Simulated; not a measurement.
`[Cl][SnH]([Cl])[GeH3]`. Total charge 0; spin multiplicity 1. Sn takes the def2 core potential.

Z-matrix (Å, degrees):
```
Sn
Cl 1 2.331
Ge 1 2.596 2 107.7
Cl 1 2.331 2 105.6 3 115.1
H 1 1.703 2 105.9 3 -132.9
H 3 1.533 1 108.7 2 176.9
H 3 1.531 1 107.2 2 56.9
H 3 1.533 1 108.6 2 -62.9
```

What are the harmonic wavenumbers in cm⁻¹ at PBE0-D4/def2-TZVP (finite differences of forces, unscaled)? (Estimate.)

The calculation gave: 59, 62, 82, 112, 222, 367, 370, 438, 450, 559, 575, 768, 873, 873, 1950, 2163, 2179, 2189.

Is this a minimum?

Yes, all 18 modes are real.

Give the ideal-gas thermochemistry at 298.15 K and 1 bar (rigid rotor, harmonic oscillator; point group Cs, symmetry number 1).

Zero-point energy 85.5 kJ/mol; H(298) − E = 109.6 kJ/mol; entropy 401.9 J/(mol·K), of which translation 178.5, rotation 126.1, vibration 97.3; G(298) − E = -10.2 kJ/mol. Modes under 100 cm⁻¹ are hindered rotations or soft bends, so the harmonic entropy is rough.

And at 400, 500, 600, 800 and 1000 K?


```tsv
T (K)	H − E (kJ/mol)	S (J/mol/K)	G − E (kJ/mol)
400	122.0	437.5	-53.0
500	135.2	466.9	-98.3
600	149.1	492.3	-146.3
800	178.9	535.0	-249.2
1000	210.4	570.2	-359.8
```

Wall-clock times of runs on this molecule (8 atoms): PBE0-D4/def2-TZVP relaxation, 13 s; PBE0-D4/def2-TZVP vibrational analysis, 85 s. They ran on 4 threads of Intel Xeon 6975P-C. The hosts were shared with other jobs. The program was a development build.
